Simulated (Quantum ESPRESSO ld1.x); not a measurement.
Question: The neptunium ion Np+, 92 electrons, occupied as [Rn] 6d3.5 7s0.5 7p2 (fractional occupations, a model configuration). Method: Dirac Kohn-Sham, PW91, spin-unpolarised, spherical densities, point nucleus; open shells are shared between the two j in proportion to 2j + 1; computed with ld1.x of Quantum ESPRESSO 7.5. Some entries of the table are withheld. Estimate them.

| orbital | occ. | eigenvalue (eV) | <r^2> (bohr^2) |
|---|---|---|---|
| 1s1/2 | 2 | -118979 | 0.0002533 |
| 2s1/2 | 2 | -22338.7 | 0.003728 |
| 2p1/2 | 2 | -21542.8 | (1) |
| 2p3/2 | 4 | -17500.1 | (2) |
| 3s1/2 | 2 | -5685.84 | 0.02413 |
| 3p1/2 | 2 | -5325.43 | 0.02167 |
| 3p3/2 | 4 | -4391.24 | 0.02778 |
| 3d3/2 | 4 | -3825.36 | 0.02082 |
| 3d5/2 | 6 | -3637.15 | 0.02244 |
| 4s1/2 | 2 | -1484.35 | 0.1117 |
| 4p1/2 | 2 | -1321.73 | 0.1113 |
| 4p3/2 | 4 | -1076.67 | 0.1386 |
| 4d3/2 | 4 | -819.196 | 0.1376 |
| 4d5/2 | 6 | -774.311 | 0.1462 |
| 4f5/2 | 6 | -435.969 | 0.1389 |
| 4f7/2 | 8 | -424.151 | 0.1432 |
| 5s1/2 | 2 | -357.863 | (3) |
| 5p1/2 | 2 | -294.070 | 0.5129 |
| 5p3/2 | 4 | -234.578 | 0.6351 |
| 5d3/2 | 4 | -140.762 | 0.7861 |
| 5d5/2 | 6 | -131.689 | 0.8352 |
| 6s1/2 | 2 | -73.2352 | 2.094 |
| 6p1/2 | 2 | -52.9831 | 2.516 |
| 6p3/2 | 4 | -41.0466 | 3.192 |
| 6d3/2 | 1.4 | -16.4591 | 5.694 |
| 6d5/2 | 2.1 | -15.2717 | 6.159 |
| 7s1/2 | 0.5 | -13.9534 | 11.20 |
| 7p1/2 | 0.666667 | -9.3283 | 15.72 |
| 7p3/2 | 1.33333 | -7.6859 | 20.13 |

Answer: 
(1) 2p1/2 <r^2> (bohr^2): 0.002565
(2) 2p3/2 <r^2> (bohr^2): 0.003729
(3) 5s1/2 <r^2> (bohr^2): 0.4741

The calculation behind this took 0.92 s on one thread (processor not recorded).
